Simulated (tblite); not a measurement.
Compound: C3H4BF3O.
Numbering: `[BH2:1][C:2](=[CH2:3])[O:4][C:5]([F:6])([F:7])[F:8]` (hydrogens: H9, H10 on B1; H11, H12 on C3)

Computed with GFN2-xTB (tblite), gas phase: L-BFGS steps from a force-field or distance-geometry start until the largest atomic force falls under 0.01 eV/Å.

The end geometry, which sets the zero of energy:
```
atom  x, y, z in Å
B1     -1.6454    1.3312    0.1316
C2     -0.5731    0.2163    0.0169
C3     -0.8494   -1.0852   -0.0948
O4      0.7550    0.7045    0.0407
C5      1.7834   -0.1117   -0.0268
F6      2.9064    0.5994    0.0178
F7      1.8552   -1.0032    0.9813
F8      1.8439   -0.8470   -1.1549
H9     -1.3125    2.4426    0.2246
H10    -2.7670    1.0196    0.1194
H11    -0.1171   -1.8723   -0.1755
H12    -1.8782   -1.3948   -0.1063
```

Question: These geometries come from the run, each turned onto the end geometry. Order them by energy, lowest first.
A.
```
atom  x, y, z in Å
B1     -1.5705    1.2710    0.2800
C2     -0.5980    0.1621   -0.2081
C3     -0.9281   -1.1254   -0.3240
O4      0.7317    0.6045   -0.4644
C5      1.7791   -0.0477   -0.0223
F6      2.8814    0.6095   -0.3757
F7      1.8018   -0.1637    1.3193
F8      1.9314   -1.3032   -0.4873
H9     -1.1377    2.1408    0.9240
H10    -2.7082    1.1851    0.0499
H11    -0.2235   -1.9210   -0.5035
H12    -1.9580   -1.4125   -0.2140
```
B.
```
atom  x, y, z in Å
B1     -1.5790    1.3060    0.2541
C2     -0.5778    0.2031   -0.1721
C3     -0.8919   -1.0889   -0.2893
O4      0.7541    0.6367   -0.4328
C5      1.7658   -0.0886   -0.0162
F6      2.8760    0.6465   -0.0228
F7      1.6123   -0.5625    1.2343
F8      2.0449   -1.1743   -0.7677
H9     -1.2520    2.4196    0.3448
H10    -2.6684    0.9718    0.5000
H11    -0.1914   -1.8525   -0.5806
H12    -1.8912   -1.4174   -0.0778
```
C.
```
atom  x, y, z in Å
B1     -1.6406    1.3263    0.1491
C2     -0.5734    0.2103    0.0203
C3     -0.8657   -1.0838   -0.1207
O4      0.7545    0.6912    0.0357
C5      1.7917   -0.1153   -0.0131
F6      2.8969    0.6213    0.0496
F7      1.8626   -0.9952    1.0052
F8      1.8867   -0.8562   -1.1360
H9     -1.3180    2.4385    0.0761
H10    -2.7522    1.0120    0.2908
H11    -0.1426   -1.8714   -0.2477
H12    -1.8985   -1.3783   -0.1352
```
D.
```
atom  x, y, z in Å
B1     -1.6247    1.1401    0.4099
C2     -0.6167    0.1059   -0.1576
C3     -1.0051   -1.1539   -0.3111
O4      0.6596    0.5516   -0.4472
C5      1.8576   -0.0081    0.0331
F6      2.9803    0.6629   -0.4466
F7      1.9368   -0.1293    1.3976
F8      1.9229   -1.3037   -0.4882
H9     -1.1374    2.0980    0.9356
H10    -2.6435    1.3419   -0.1804
H11    -0.3054   -1.8650   -0.7024
H12    -2.0233   -1.4410   -0.0686
```
E.
```
atom  x, y, z in Å
B1     -1.6449    1.3284    0.1321
C2     -0.5707    0.2169    0.0401
C3     -0.8537   -1.0800   -0.1014
O4      0.7572    0.7014    0.0783
C5      1.7857   -0.1127   -0.0134
F6      2.9077    0.6005    0.0250
F7      1.8698   -1.0221    0.9774
F8      1.8341   -0.8327   -1.1516
H9     -1.3177    2.4442    0.1262
H10    -2.7586    0.9977    0.1911
H11    -0.1210   -1.8641   -0.2079
H12    -1.8867   -1.3781   -0.1220
```

Answer: E (0.003 eV), C (0.008 eV), B (0.057 eV), A (0.127 eV), D (0.925 eV).

In the order of the answer:

```csv
step,E above end (eV),largest force (eV/Å),rms force component (eV/Å),rms distance from end (Å),rms bond change (Å),bond most changed (Å)
76,0.003,0.06,0.022,0.041,0.001,B1–C2 -0.003
72,0.008,0.09,0.036,0.074,0.002,B1–H9 -0.003
42,0.057,0.11,0.039,0.328,0.003,C2–O4 +0.010
18,0.127,0.11,0.043,0.487,0.003,C2–O4 +0.009
0,0.925,3.62,1.063,0.544,0.041,O4–C5 +0.092
```

What follows is the cost of the whole relaxation. On an Arm Neoverse N1 with one thread, no GPU, on a shared host, this took 0.75 s wall.
